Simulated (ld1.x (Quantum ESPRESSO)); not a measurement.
# PW91 ultrasoft dataset for neodymium, scalar-relativistic all-electron reference.

The input file (ld1.x (Quantum ESPRESSO) 7.5):

```
&input
   title='Nd', zed=60., rel=1, dft='PW91', iswitch=3,
   config='[Xe] 4f4 5d0 6s1 6p0',
   nld=4, rlderiv=3.00, eminld=-11.0, emaxld=5.0, deld=0.04
 /
 &inputp
   pseudotype=3, tm=.true., lloc=-1, rcloc=1.95,
   nlcc=.false.,
   file_pseudopw='Nd.UPF', file_wfcaegen='ae.wfc', file_wfcncgen='nc.wfc', file_beta='beta', file_chi='chi', file_wfcusgen='us.wfc'
 /
8
5S  1  0   2.00   0.00  1.85  2.25  0.0
6S  2  0   1.00   0.00  1.85  2.25  0.0
5P  2  1   6.00   0.00  2.25  2.75  0.0
6P  3  1   0.00   0.00  2.25  2.75  0.0
4D  3  2  10.00   0.00  1.15  1.30  0.0
5D  4  2   0.00   0.00  1.15  1.30  0.0
4F  4  3   4.00   0.00  1.50  1.65  0.0
4F  4  3   0.00   0.30  1.50  1.65  0.0
 &test
   configts(1)='4d10 4f4 5s2 5p6 5d0 6s1 6p0'
 /
```

Command:

```bash
ld1.x < Nd.in > Nd.out
```

Resulting log (shortened: banner, matrices, multipoles, cross overlaps and the repeated all-electron block are left out):

```
Program LD1 v.7.5
     --------------------------- All-electron run ----------------------------

     Nd
     scalar relativistic calculation

     atomic number is 60.00
     dft =PW91   lsd =0 sic =0 latt =0  beta=0.20 tr2=1.0E-14
     Exchange-correlation= PW91
                           (   1   4   2   2   0   0   0)
     mesh =1257 r(mesh) = 100.04854 a.u. xmin = -7.00 dx = 0.01250
     1 Ry =  13.60569312 eV, c = 137.03599908

     n l     nl                  e(Ry)          e(Ha)          e(eV)
     1 0     1S 1( 2.00)     -3190.8826     -1595.4413    -43414.1701
     2 0     2S 1( 2.00)      -516.4729      -258.2365     -7026.9723
     2 1     2P 1( 6.00)      -461.7504      -230.8752     -6282.4349
     3 0     3S 1( 2.00)      -112.3848       -56.1924     -1529.0733
     3 1     3P 1( 6.00)       -95.1290       -47.5645     -1294.2966
     4 0     4S 1( 2.00)       -22.6933       -11.3467      -308.7583
     4 1     4P 1( 6.00)       -17.0424        -8.5212      -231.8743
     3 2     3D 1(10.00)       -71.1892       -35.5946      -968.5780
     5 0     5S 1( 2.00)        -3.4173        -1.7087       -46.4949
     5 1     5P 1( 6.00)        -2.0649        -1.0324       -28.0941
     4 2     4D 1(10.00)        -9.0118        -4.5059      -122.6114
     4 3     4F 1( 4.00)        -0.5670        -0.2835        -7.7143
     5 2     5D 1( 0.00)        -0.5405        -0.2702        -7.3532
     6 0     6S 1( 1.00)        -0.6040        -0.3020        -8.2181
     6 1     6P 1( 0.00)        -0.3864        -0.1932        -5.2574

     final scf error:  6.2E-15 reached in  36 iterations

     Etot =  -19249.921689 Ry,   -9624.960845 Ha, -261908.527145 eV

     Ekin =   20489.048786 Ry,   10244.524393 Ha,  278767.710168 eV
     Encl =  -46726.277506 Ry,  -23363.138753 Ha, -635743.392524 eV
     Eh   =    7433.694234 Ry,    3716.847117 Ha,  101140.562524 eV
     Exc  =    -446.387204 Ry,    -223.193602 Ha,   -6073.407313 eV

     normalization and overlap integrals

     s(1S/1S) =  1.000000  <r> =   0.0236  <r2> =    0.0008  r(max) =   0.0151
     s(2S/2S) =  1.000000  <r> =   0.1010  <r2> =    0.0120  r(max) =   0.0857
     s(2P/2P) =  1.000000  <r> =   0.0888  <r2> =    0.0096  r(max) =   0.0693
     s(3S/3S) =  1.000000  <r> =   0.2663  <r2> =    0.0810  r(max) =   0.2449
     s(3P/3P) =  1.000000  <r> =   0.2645  <r2> =    0.0811  r(max) =   0.2389
     s(4S/4S) =  1.000000  <r> =   0.6073  <r2> =    0.4161  r(max) =   0.5659
     s(4P/4P) =  1.000000  <r> =   0.6431  <r2> =    0.4704  r(max) =   0.5875
     s(3D/3D) =  1.000000  <r> =   0.2417  <r2> =    0.0688  r(max) =   0.1956
     s(5S/5S) =  1.000000  <r> =   1.4721  <r2> =    2.4377  r(max) =   1.3240
     s(5P/5P) =  1.000000  <r> =   1.7239  <r2> =    3.3746  r(max) =   1.5003
     s(4D/4D) =  1.000000  <r> =   0.7071  <r2> =    0.5804  r(max) =   0.6176
     s(4F/4F) =  1.000000  <r> =   1.1054  <r2> =    1.7007  r(max) =   0.6657
     s(5D/5D) =  1.000000  <r> =   2.8658  <r2> =    9.7871  r(max) =   2.1558
     s(6S/6S) =  1.000000  <r> =   4.0173  <r2> =   18.1437  r(max) =   3.5543
     s(6P/6P) =  1.000000  <r> =   5.1313  <r2> =   29.5714  r(max) =   4.4511

     ------------------------ End of All-electron run ------------------------

     --------------------- Generating US pseudopotential ---------------------

      Generating local potential from pseudized AE potential:
      Matching radius rcloc =   1.9500

      Local pseudo, rcloc= 1.926 Estimated cut-off energy=     6.56 Ry

      Wfc   5S  rcut= 1.832  Using Troullier-Martins method
      Wfc-us  5S rcutus= 2.238  Estimated cut-off energy=    10.86 Ry

      Wfc   6S  rcut= 1.832  Using Troullier-Martins method
      Wfc-us  6S rcutus= 2.238  Estimated cut-off energy=    21.62 Ry

      Wfc   5P  rcut= 2.238  Using Troullier-Martins method
      Wfc-us  5P rcutus= 2.734  Estimated cut-off energy=    11.45 Ry

      Wfc   6P  rcut= 2.238  Using Troullier-Martins method
      Wfc-us  6P rcutus= 2.734  Estimated cut-off energy=    21.27 Ry

      Wfc   4D  rcut= 1.140  Using Troullier-Martins method
      Wfc-us  4D rcutus= 1.291  Estimated cut-off energy=    74.32 Ry

      Wfc   5D  rcut= 1.140  Using Troullier-Martins method
      Wfc-us  5D rcutus= 1.291  Estimated cut-off energy=    60.13 Ry

      Wfc   4F  rcut= 1.500  Using Troullier-Martins method
      Wfc-us  4F rcutus= 1.658  Estimated cut-off energy=    57.61 Ry

      Wfc   4F  rcut= 1.500  Using Troullier-Martins method
      Wfc-us  4F rcutus= 1.658  Estimated cut-off energy=    83.23 Ry

     ------------------- End of pseudopotential generation -------------------

     Computing logarithmic derivative in   3.00244

       Warning: n=3, l=2 expected 0 nodes, found 1
       Setting wfc to zero for this iteration
       (This warning will only be printed once per wavefunction)

       Warning: n=3, l=1 expected 1 nodes, found 2
       Setting wfc to zero for this iteration
       (This warning will only be printed once per wavefunction)

       Zero norm: self consistency problem; state:  7 (l=  1, j=0.0)
     Computing logarithmic derivative in   3.00244
     Computing the partial wave expansion
     R is outside the sphere for l=    0 j= 0.00
     R is outside the sphere for l=    0 j= 0.00
     R is outside the sphere for l=    1 j= 0.00
     R is outside the sphere for l=    1 j= 0.00
     R is outside the sphere for l=    2 j= 0.00
     R is outside the sphere for l=    2 j= 0.00
     R is outside the sphere for l=    3 j= 0.00
     R is outside the sphere for l=    3 j= 0.00

     ---------------------- Testing the pseudopotential ----------------------

     Nd
     scalar relativistic calculation

     atomic number is 60.00   valence charge is 24.00
     dft =PW91   lsd =0 sic =0 latt =0  beta=0.20 tr2=1.0E-14
     mesh =1257 r(mesh) = 100.04854 xmin = -7.00 dx = 0.01250

     n l     nl             e AE (Ry)        e PS (Ry)    De AE-PS (Ry)
     3 2     4D   1(10.00)       -9.01178       -9.09811        0.08633  !
     4 3     4F   1( 4.00)       -0.56699       -0.63636        0.06936  !
     1 0     5S   1( 2.00)       -3.41731       -3.47686        0.05955  !
     2 1     5P   1( 6.00)       -2.06488       -2.11900        0.05411  !
     4 2     5D   1( 0.00)       -0.54045       -0.45606       -0.08439  !
     2 0     6S   1( 1.00)       -0.60402       -0.54402       -0.05999  !
     3 1     6P   1( 0.00)       -0.38641       -0.38641        0.00000

     eps = 9.0E-15  iter = 53

     Etot =  -19249.921689 Ry,   -9624.960845 Ha, -261908.527145 eV
     Etotps =  -511.893266 Ry,    -255.946633 Ha,   -6964.662684 eV

     Ekin =      99.201416 Ry,      49.600708 Ha,    1349.704020 eV
     Encl =    -963.560368 Ry,    -481.780184 Ha,  -13109.906674 eV
     Ehrt =     410.094740 Ry,     205.047370 Ha,    5579.623180 eV
     Ecxc =     -39.414146 Ry,     -19.707073 Ha,    -536.256769 eV
     Epseu=     -18.214907 Ry,      -9.107454 Ha,    -247.826441 eV

     ---------------------- End of pseudopotential test ----------------------
```

A Bessel basis up to 400 Ry misses an occupied level by 5.69 Ry, so cutoffs and ghosts were not judged. Its overlap operator is not positive definite in a basis up to 400 Ry (lowest eigenvalue p -0.08), so the file is unfit for use: the generalised eigenproblem breaks down once the basis is large enough, and its test numbers describe a broken file. The potential misses its own reference levels by up to 1.2 eV, so it is not fit for use.

Generation and configuration tests took about 2.2 s on one core of a shared server CPU.

Transferability test of the new file with ld1.x, input:

```
&input
   title='Nd', zed=60., rel=1, dft='PW91', iswitch=2,
   config='[Xe] 4f4 5d0 6s1 6p0'
 /
 &test
   file_pseudo='Nd.UPF', nconf=8,
   configts(1)='4d10 4f4 5s2 5p6 5d0 6s1 6p0',
   configts(2)='4d10 4f4 5s2 5p6 5d0 6s2 6p0',
   configts(3)='4d10 4f4 5s2 5p6 5d0 6s0 6p0',
   configts(4)='4d10 4f3 5s2 5p6 5d0 6s0 6p0',
   configts(5)='4d10 4f4 5s2 5p6 5d0 6s0 6p1',
   configts(6)='4d10 4f3 5s2 5p6 5d0 6s2 6p0',
   configts(7)='4d10 4f4 5s2 5p6 5d0 6s1 6p1',
   configts(8)='4d10 4f5 5s2 5p6 5d0 6s0 6p0'
 /
```

```bash
ld1.x < Nd.test.in > Nd.test.out
```

Pseudopotential blocks of its output, shortened (energy terms left out; the distinct warnings before each block abridged to one line each):

```
     Warning: n=3, l=1 expected 1 nodes, found 2
     Warning: n=3, l=2 expected 0 nodes, found 1
     ---------------------- Testing the pseudopotential ----------------------

     n l     nl             e AE (Ry)        e PS (Ry)    De AE-PS (Ry)
     3 2     4D   1(10.00)       -9.01178       -9.09811        0.08633  !
     4 3     4F   1( 4.00)       -0.56699       -0.63636        0.06936  !
     1 0     5S   1( 2.00)       -3.41731       -3.47686        0.05955  !
     2 1     5P   1( 6.00)       -2.06488       -2.11900        0.05411  !
     4 2     5D   1( 0.00)       -0.54045       -0.45606       -0.08439  !
     2 0     6S   1( 1.00)       -0.60402       -0.54402       -0.05999  !
     3 1     6P   1( 0.00)       -0.38641       -0.38641        0.00000

     eps = 7.3E-15  iter = 44

     Etot =  -19249.921689 Ry,   -9624.960845 Ha, -261908.527143 eV
     Etotps =  -511.893266 Ry,    -255.946633 Ha,   -6964.662684 eV

     ---------------------- End of pseudopotential test ----------------------

          ---------------------- Testing the pseudopotential ----------------------

     n l     nl             e AE (Ry)        e PS (Ry)    De AE-PS (Ry)
     3 2     4D   1(10.00)       -8.57799       -8.76839        0.19040  !
     4 3     4F   1( 4.00)       -0.13263       -0.28060        0.14797  !
     1 0     5S   1( 2.00)       -2.97753       -3.08831        0.11078  !
     2 1     5P   1( 6.00)       -1.62611       -1.72644        0.10033  !
     4 2     5D   1( 0.00)       -0.14368       -0.10578       -0.03789  !
     2 0     6S   1( 2.00)       -0.25989       -0.23797       -0.02192  !
     3 1     6P   1( 0.00)       -0.09265       -0.10131        0.00865  !

     eps = 5.5E-15  iter = 47

     Etot =  -19250.350290 Ry,   -9625.175145 Ha, -261914.358559 eV
     Etotps =  -512.276504 Ry,    -256.138252 Ha,   -6969.876910 eV
     dEtot_ae =      -0.428601 Ry
     dEtot_ps =      -0.383239 Ry,   Delta E=      -0.045363 Ry

     ---------------------- End of pseudopotential test ----------------------
```

The test run then stopped with an error in chargeps: “negative rho”.
